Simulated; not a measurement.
Reaction (substitution at a C–Si bond): `C[SiH]1[CH2][AlH]1` + `C[O][Ge][SH]` → `C[O][Ge][S]C` + `[CH2]1[AlH][SiH2]1`

Calculated with an electronic-structure code (gas phase, PBE0-D4/def2-TZVP geometries, no zero-point term in ΔE). CCSD(T)/CBS adds triple-zeta CCSD(T) − MP2 to the extrapolated MP2 energy (def2 sets, frozen cores). DFT in def2-TZVPP. For Ge outer-core shells are correlated without core-valence functions, which leaves a few kJ/mol of doubt a bond. Scalar relativity is left out up to krypton. One conformer a species, not always the lowest.

`C[SiH]1[CH2][AlH]1`:

```xyz
11

C     0.006    0.778    1.729
Si    0.229    0.604   -0.125
C     0.397   -1.133   -0.904
Al   -1.052   -0.246   -1.874
H     0.935    0.524    2.248
H    -0.784    0.117    2.090
H    -0.263    1.804    1.989
H     1.341    1.481   -0.598
H     1.361   -1.534   -1.212
H    -0.114   -1.878   -0.274
H    -2.056   -0.518   -3.069
```

`C[O][Ge][SH]`:

Z-matrix (Å, degrees):
```
C
O 1 1.403
H 1 1.096 2 111.7
H 1 1.096 2 111.7 3 122.0
H 1 1.093 2 108.3 3 -119.0
Ge 2 1.779 1 131.3 3 -60.9
S 6 2.268 2 103.1 1 -0.0
H 7 1.343 6 98.3 2 0.0
```

`C[O][Ge][S]C`:

```xyz
11

C    -1.318   -1.721    0.219
O    -0.357   -0.692    0.220
Ge    1.047   -0.751    1.337
S     2.014    1.157    0.717
C     0.990    1.887   -0.588
H    -2.302   -1.306    0.454
H    -1.096   -2.510    0.951
H    -1.364   -2.180   -0.773
H     1.595    1.986   -1.489
H     0.666    2.874   -0.261
H     0.126    1.257   -0.787
```

`[CH2]1[AlH][SiH2]1`:

Cartesian coordinates in Å:
```
C 0.520 0.032 -0.755
Al 0.271 -1.343 0.607
Si -0.755 0.744 0.499
H 1.503 0.507 -0.629
H 0.275 0.004 -1.816
H 0.731 -2.803 1.002
H -2.130 0.825 -0.068
H -0.415 2.033 1.160
```

Q: Is it downhill or uphill in electronic energy at CCSD(T)/CBS, and by how much? (Estimate.)

A: The calculation gave: Uphill: ΔE = +11.8 kcal/mol.

Q: What do these levels give: B97M-V, PBE0-D4, BHLYP-D4, B2PLYP, MP2/def2-SVP, MP2/CBS(def2)? (An estimate is asked.)

A: The calculation gave: B97M-V 12.5, PBE0-D4 11.8, BHLYP-D4 11.7, B2PLYP 11.6, MP2/def2-SVP 10.9, MP2/CBS(def2) 12.1 kcal/mol.

Largest T1 diagnostic among the species: 0.015.

At CCSD(T), def2-SVP lies −1.4 kcal/mol from the extrapolated value and def2-TZVPP +0.0 kcal/mol. Leaving LDA and LC-ωPBE aside and taking each functional with its dispersion term where it has one, the values, not all of them listed here, spread over 1.3 kcal/mol, from revPBE-D4 to B97M-V.

Wall times of runs on species here (8 to 11 atoms): revPBE-D4/def2-TZVPP single point (4 runs), 1.6 to 2.3 s each; PBE0-D4/def2-TZVPP single point (4 runs), 2.2 to 3.2 s each; BHLYP-D4/def2-TZVPP single point (4 runs), 2.6 to 3.2 s each; CCSD(T)/def2-SVP single point (4 runs), 1.1 to 7.5 s each; PBE0-D4/def2-TZVP relaxation (4 runs), 21 to 51 s each; CCSD(T)/def2-TZVPP single point (4 runs), 21 s to 4.6 min each. They ran on 2 to 4 threads of various AMD EPYC, Arm Neoverse and Intel Xeon processors. The hosts were shared with other jobs. The program was a development build.
